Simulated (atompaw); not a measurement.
Scattering properties, PAW (atompaw) potential for S (Z = 16)

* Element: S (Z = 16)
* Generator: atompaw 4.2.0.5
* Type: PAW
* Functional: LDA (PW92)
* Relativity: scalar-relativistic
* Frozen core: [Ne]
* Valence charge: 6
* Reference configuration: 3s1 3p5
* Partial waves: 3s (bound): rc 1.30 bohr; 3s channel at 3.95 Ry: rc 1.30 bohr; 3p (bound): rc 1.30 bohr; 3p channel at 0.6 Ry: rc 1.30 bohr
* Local potential: troulliermartins scheme with l = 2 at 0.5 Ry, radius 1.10 bohr
* Core correction: smooth core density matched at 1.20 bohr
* Augmentation charge: sinc compensation charge, radius 1.25 bohr; PAW radius 1.30 bohr; waves and projectors: custom rrkj gramschmidtortho

The phase is arctan(r·u′/u) with u = r·R(r), unwrapped; energies in Ry, scanned from -3 to 5 Ry. A pole is an energy at which the radial function vanishes at the test radius. The pseudo phase is shifted by a multiple of π to meet the all-electron one at the reference energy, and phase errors are pseudo minus all-electron; the curves can meet again beyond the range given. Levels narrower than the energy grid can be missing from the lists of poles.

| channel | radius (bohr) | reference energy (Ry) | poles, all-electron | poles, pseudo | unbroken range about the reference energy with phases within 0.05 rad | phase error 1 Ry above the reference energy (rad) |
| --- | --- | --- | --- | --- | --- | --- |
| s | 1.30 | -1.32 | none | none | the whole range | -0.001 |
| p | 1.30 | -0.56 | none | none | below 4.9 | -0.000 |

Phases in the p channel:

```json
{"E (Ry)": "-3.00", "all-electron": "1.037", "pseudo": "1.036"}
{"E (Ry)": "-2.52", "all-electron": "0.982", "pseudo": "0.981"}
{"E (Ry)": "-2.04", "all-electron": "0.913", "pseudo": "0.912"}
{"E (Ry)": "-1.56", "all-electron": "0.823", "pseudo": "0.823"}
{"E (Ry)": "-1.08", "all-electron": "0.705", "pseudo": "0.705"}
{"E (Ry)": "-0.60", "all-electron": "0.547", "pseudo": "0.547"}
{"E (Ry)": "-0.12", "all-electron": "0.337", "pseudo": "0.337"}
{"E (Ry)": "0.36", "all-electron": "0.070", "pseudo": "0.070"}
{"E (Ry)": "0.84", "all-electron": "-0.228", "pseudo": "-0.228"}
{"E (Ry)": "1.32", "all-electron": "-0.513", "pseudo": "-0.513"}
{"E (Ry)": "1.80", "all-electron": "-0.747", "pseudo": "-0.748"}
{"E (Ry)": "2.28", "all-electron": "-0.926", "pseudo": "-0.928"}
{"E (Ry)": "2.76", "all-electron": "-1.060", "pseudo": "-1.064"}
{"E (Ry)": "3.24", "all-electron": "-1.160", "pseudo": "-1.168"}
{"E (Ry)": "3.72", "all-electron": "-1.238", "pseudo": "-1.250"}
{"E (Ry)": "4.20", "all-electron": "-1.299", "pseudo": "-1.320"}
{"E (Ry)": "4.68", "all-electron": "-1.348", "pseudo": "-1.385"}
```

The atompaw run behind this needed 0.8 s on one thread (processor not recorded).
